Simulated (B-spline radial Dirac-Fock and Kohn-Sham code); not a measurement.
The computed values come from a radial B-spline solver: Dirac-Fock (average of configuration) total-energy differences with a finite nucleus, the Breit interaction including its frequency dependence, and self-energy and vacuum-polarisation corrections. Correlation energy is missing from these numbers.

**Question.** Identify the element and charge state from the binding energies below (tabulated ground configuration; the least bound level is included).

```
level  binding energy (eV)
    K             178283.1
   L2              35686.0
   L3              26512.3
   M2              10067.0
   N6               1845.6
   O3               1273.5
 O4,5               1086.7
```

**Answer.** Mt³²⁺: Z = 109 with 77 electrons, [Xe] 4f14 5d9. The hydrogen-like estimate √(E/Ry) = 114.5 for the K level lies 5.5 above Z (screening lowers it, relativity raises it); the outermost level, at 1086.7 eV, points to the charge.

**Question.** Identify the element and charge state from the binding energies below (tabulated ground configuration; the least bound level is included).

```tsv
level	binding energy (eV)
3d3/2	3387.0
3d5/2	3236.5
4p3/2	945.3
4d5/2	660.7
4f5/2	331.9
6s	55.86
7s	10.54
```

**Answer.** Ac⁺: Z = 89 with 88 electrons, [Rn] 7s2.

**Question.** Identify the element and charge state from the binding energies below (tabulated ground configuration; the least bound level is included).

| level | binding energy (eV) |
| --- | --- |
| 1s | 138651.4 |
| 2s | 27052.2 |
| 4s | 2147.3 |
| 4f7/2 | 805.0 |
| 5d5/2 | 373.7 |
| 6s | 271.1 |
| 6p | 225.9 |

**Answer.** Es¹³⁺: Z = 99 with 86 electrons, [Xe] 4f14 5d10 5f4 6s2 6p2. The hydrogen-like estimate √(E/Ry) = 100.9 for the K level lies 1.9 above Z (screening lowers it, relativity raises it); the outermost level, at 225.9 eV, points to the charge.

**Question.** An atom or ion in its tabulated ground configuration has these computed binding energies (the last is its least bound level). Which is it?

| level | binding energy (eV) |
| --- | --- |
| 2s | 22964.5 |
| 2p3/2 | 18141.3 |
| 3s | 6271.2 |
| 3d3/2 | 4376.0 |
| 4d3/2 | 1326.3 |
| 4f5/2 | 922.7 |
| 5d | 558.2 |

**Answer.** Np²²⁺: Z = 93 with 71 electrons, [Xe] 4f14 5d3.

**Question.** An atom or ion in its tabulated ground configuration has these computed binding energies (the last is its least bound level). Which is it?

| level | binding energy (eV) |
| --- | --- |
| L1 | 11444.3 |
| L3 | 9726.5 |
| M1 | 2770.1 |
| M2 | 2532.9 |
| N2 | 606.1 |
| N3 | 547.4 |
| O2,3 | 172.9 |

**Answer.** Hf⁹⁺: Z = 72 with 63 electrons, [Kr] 4d10 4f13 5s2 5p2.
